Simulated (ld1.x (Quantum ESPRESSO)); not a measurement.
**Building the PAW potential for Am (Z = 95) (PBE, fully relativistic).**

```
Element                 : americium (Am)
Generator               : ld1.x (Quantum ESPRESSO) 7.5
Type                    : PAW
Functional              : PBE
Relativity              : fully relativistic
Frozen core             : [Xe] 4f14 5d10 5f6
Valence charge          : 11
Reference configuration : 6s2 6p6 6d1 7s2 7p0
Partial waves           : 6s (bound): rcut 1.85, rcutus 2.50 bohr; 7s (bound): rcut 1.85, rcutus 2.50 bohr; 6p (bound): rcut 2.80, rcutus 3.10 bohr; 7p (bound, empty): rcut 2.80, rcutus 3.10 bohr; 6d (bound): rcut 2.16, rcutus 2.28 bohr; 6d channel at 0.6 Ry: rcut 2.16, rcutus 2.28 bohr
Local potential         : all-electron potential smoothed inside 2.85 bohr (lloc = -2)
Core correction         : Bessel-smoothed model core, default radius (core density twice the valence density)
Augmentation charge     : BESSEL, radius 2.05 bohr
```

Open shells are filled in proportion to 2j + 1 (rel_dist='average').

All-electron outer shells of the reference configuration (PBE, scalar-relativistic, ld1.x):

| shell | level (eV) | outermost node (bohr) | outermost maximum (bohr) |
| --- | --- | --- | --- |
| 5d | -115.66 | 0.41 | 0.75 |
| 6s | -54.03 | 0.73 | 1.26 |
| 6p | -25.33 | 0.83 | 1.50 |
| 5f | -5.99 | 0.41 | 0.95 |
| 7s | -4.45 | 1.64 | 3.31 |
| 6d | -2.10 | 1.00 | 2.27 |
| 7p | -1.12 | 2.09 | 4.81 |

Calculated quality:

- Configuration tests: test run stopped at test 6 of 7 (negative rho), 2 before it not solved; not counted: 6s2 6p6 6d1 7s0 7p0 (solver errors, printed error -663 eV); 6s2 6p6 6d0 7s0 7p0 (solver errors, printed error -440 eV)

The ghost test of this file was not conclusive.

Generation and tests took about 5.3 s on one core of a shared server CPU.
